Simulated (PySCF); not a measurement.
**Substituent effects on heavy-element NMR**

GIAO PBE0/pcSseg-1 with x2c-TZVPall-2c (s decontracted) on the heavy atoms, X2C, PBE0-D3(BJ)/def2-SVP geometries, gas phase, PySCF. M is the heaviest atom of each compound, L the lightest kind of atom bonded to it; the spin change is spin–orbit less spin-free X2C; one conformer each, equivalent atoms averaged; a dash stands where the basis or a missing run makes a value unusable.

Known, with spin–orbit coupling:
```json
{"compound": "trans-Zr(NCMe)2F4", "M": "Zr", "σ(M), ppm": "2287", "δ(M), ppm (reference)": "182 (ZrCp2Cl2)", "L": "N", "σ(L), ppm": "4.7", "spin change at L, ppm": "-1.2", "size of Vzz(M), au": "2.30"}
```

Fill in the table for: cis-Zr(PH3)2F4; ZrF4(en); cis-Zr(NH3)2F4; cis-Zr(H2O)2F4.

Answers


| compound | M | σ(M), ppm | δ(M), ppm (reference) | L | σ(L), ppm | spin change at L, ppm | size of Vzz(M), au |
| --- | --- | --- | --- | --- | --- | --- | --- |
| cis-Zr(PH3)2F4 | Zr | 2207 | 262 (ZrCp2Cl2) | F | -12.4 | 0.0 | 0.88 |
| ZrF4(en) | Zr | 2265 | 204 (ZrCp2Cl2) | N | 210.4 | -0.6 | 0.97 |
| cis-Zr(NH3)2F4 | Zr | 2254 | 215 (ZrCp2Cl2) | N | 233.8 | -0.6 | 0.61 |
| cis-Zr(H2O)2F4 | Zr | 2292 | 177 (ZrCp2Cl2) | O | 293.2 | +0.2 | 0.85 |

Cost: 10 timed runs behind this (inputs of 11 to 17 atoms) took 59 s to 11 min of wall time each (median 3.6 min), on one thread of various AMD EPYC and Arm Neoverse processors. The hosts were shared with other jobs, which can slow a run.
